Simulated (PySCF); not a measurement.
One of the candidates below gave these computed data.

All candidates are C9H18Ge.

| technique | computed result |
| --- | --- |
| 1H NMR | chemical shifts (computed TMS as zero) by class: 3.98 (1 H), 3.89 (1 H), 2.00 (1 H), 1.92 (1 H), 1.52 (1 H), 1.51 (1 H), 1.37 (1 H), 1.36 (1 H), 1.11 (3 H), 0.99 (1 H), 0.93 (1 H), 0.50 (1 H), 0.24 (1 H), 0.23 (1 H), 0.19 (1 H), 0.17 (1 H) ppm [GIAO B97-2/pcSseg-1] |
| Rotational structure | rotational constants A, B, C: 1.394, 0.677, 0.549 GHz [PBE0-D3(BJ)/def2-SVP] |
| Dipole | 0.63 D [B97-2/pcSseg-1] |
| 13C NMR | chemical shifts (computed TMS as zero) by class: 33.4 (1 C), 30.4 (1 C), 29.0 (1 C), 26.3 (1 C), 21.8 (1 C), 21.4 (1 C), 16.2 (1 C), 16.2 (1 C), 10.1 (1 C) ppm [GIAO B97-2/pcSseg-1] |
| NMR, other nuclei | isotropic shieldings of nuclei other than C and H, by class: 1465 (1 Ge) ppm [GIAO B97-2/pcSseg-1] |

Electronic properties: PySCF, gas phase, density fitting. Levels stand in brackets. Isolated species at its PBE0-D3(BJ)/def2-SVP geometry (one conformer only). The calculation is non-relativistic and has no spin–orbit coupling, an omission that weighs most on germanium. Each NMR value is the plain mean over a class of atoms that symmetry, rotation or inversion makes alike.

Question: Which candidate is it?
A. `C[C@@H]1C[C@@H]1[C@@H]1CCC[CH2][GeH2]1`
B. `C[C@@H]1C[C@H]1[C@@H]1CCC[CH2][GeH2]1`
C. `C=C[CH2][Ge@@H]1[CH2]C[C@]1(C)CC`
D. `CC1=C[C@@H](C(C)C)[Ge@@H]([CH3])[CH2]1`

Answer: B. It is `C[C@@H]1C[C@H]1[C@@H]1CCC[CH2][GeH2]1`. Numbering: `[CH3:1][C@@H:2]1[CH2:3][C@H:4]1[C@@H:5]1[CH2:6][CH2:7][CH2:8][CH2:9][GeH2:10]1`. 9 carbons fall into 9 classes; from least to most shielded: ring CH2 carbon [C6] (33.4 ppm), ring sp3 carbon bound to germanium [C5] (30.4 ppm), ring CH2 carbon [C8] (29.0 ppm), ring CH2 carbon [C7] (26.3 ppm), three-membered-ring carbon [C4] (21.8 ppm), methyl carbon [C1] (21.4 ppm), three-membered-ring carbon [C2] (16.2 ppm), three-membered-ring carbon [C3] (16.2 ppm), ring sp3 carbon bound to germanium [C9] (10.1 ppm). Hydrogen classes from least to most shielded: 1 H on a germanium bonded to 2 C and 2 H, Ge10 (3.98 ppm), 1 H on a germanium bonded to 2 C and 2 H, Ge10 (3.89 ppm), 1 H on a ring CH2 carbon, C8 (2.00 ppm), 1 H on a ring CH2 carbon, C6 (1.92 ppm), 1 H on a ring CH2 carbon, C7 (1.52 ppm), 1 H on a ring CH2 carbon, C6 (1.51 ppm), 1 H on a ring CH2 carbon, C8 (1.37 ppm), 1 H on a ring CH2 carbon, C7 (1.36 ppm), 3 H on a methyl carbon, C1 (1.11 ppm, a mean of values up to 1.5 ppm apart in this geometry), 1 H on an sp3 carbon bound to germanium, C9 (0.99 ppm), 1 H on an sp3 carbon bound to germanium, C9 (0.93 ppm), 1 H on a three-membered-ring carbon, C4 (0.50 ppm); 4 more classes are left out. The other shieldings belong to: 1465 ppm, germanium bonded to 2 C and 2 H [Ge10]. The optimised geometry has point group C1 and is an asymmetric top. NMR values of atoms bound to Ge lack the spin–orbit term that these neighbours bring.

The others, at the same levels:
- `CC1=C[C@@H](C(C)C)[Ge@@H]([CH3])[CH2]1` fails: its computed 13C shifts are 144.4 (1 C), 134.7 (1 C), 42.8 (1 C), 31.8 (1 C), 26.8 (1 C), 25.4 (1 C), 23.6 (1 C), 22.7 (1 C), -6.5 (1 C) ppm, 1H shifts are 5.82 (1 H), 4.70 (1 H), 1.85 (3 H), 1.68 (1 H), 1.62 (1 H), 1.22 (1 H), 1.12 (1 H), 1.09 (3 H), 0.90 (3 H), 0.19 (3 H) ppm and rotational constant A is 1.162 GHz (against 1.394 GHz).
- `C[C@@H]1C[C@@H]1[C@@H]1CCC[CH2][GeH2]1` fails: its computed 13C shifts are 36.6 (1 C), 31.5 (1 C), 28.6 (1 C), 27.6 (1 C), 21.9 (1 C), 14.7 (1 C), 13.2 (1 C), 13.1 (1 C), 12.9 (1 C) ppm, 1H shifts are 3.98 (1 H), 3.71 (1 H), 1.98 (1 H), 1.93 (1 H), 1.66 (1 H), 1.29 (1 H), 1.26 (1 H), 1.08 (3 H), 1.05 (1 H), 1.05 (1 H), 0.71 (1 H), 0.65 (1 H), 0.59 (1 H), 0.49 (1 H), 0.35 (1 H), -0.40 (1 H) ppm and rotational constant A is 1.569 GHz (against 1.394 GHz).
- `C=C[CH2][Ge@@H]1[CH2]C[C@]1(C)CC` fails: its computed 13C shifts are 141.1 (1 C), 116.9 (1 C), 45.8 (1 C), 40.0 (1 C), 35.3 (1 C), 23.1 (1 C), 23.0 (1 C), 14.7 (1 C), 13.4 (1 C) ppm, 1H shifts are 6.05 (1 H), 5.16 (1 H), 5.10 (1 H), 4.62 (1 H), 2.01 (1 H), 1.99 (1 H), 1.90 (1 H), 1.75 (1 H), 1.61 (1 H), 1.53 (1 H), 1.23 (1 H), 1.19 (3 H), 1.14 (1 H), 0.90 (3 H) ppm and rotational constant A is 1.259 GHz (against 1.394 GHz).

Each candidate is one conformer, not necessarily the lowest. Dipoles, sizes and rotational constants follow the conformer. The torsions of the flexible species, by atom-mapped SMILES:
- `[CH2:1]=[CH:2][CH2:3][Ge@@H:4]1[CH2:5][CH2:6][C@:7]1([CH3:8])[CH2:9][CH3:10]`: C1–C2–C3–Ge4 102°, C2–C3–Ge4–C5 160°, C6–C7–C9–C10 -175°

The conformers of `C[C@@H]1C[C@H]1[C@@H]1CCC[CH2][GeH2]1`, `CC1=C[C@@H](C(C)C)[Ge@@H]([CH3])[CH2]1` and `C[C@@H]1C[C@@H]1[C@@H]1CCC[CH2][GeH2]1` aren't listed.

Wall times with 28 atoms in the input: B97-2/pcSseg-1 NMR shielding (4 runs), 3.1 to 4.5 min each; PBE0-D3(BJ)/def2-SVP geometry optimisation (4 runs), 6.6 to 40 min each. They ran on one thread of AMD EPYC or Intel Xeon at 2.5 GHz. This isn't a like-for-like benchmark. The hosts were shared with other jobs, which can slow a run.
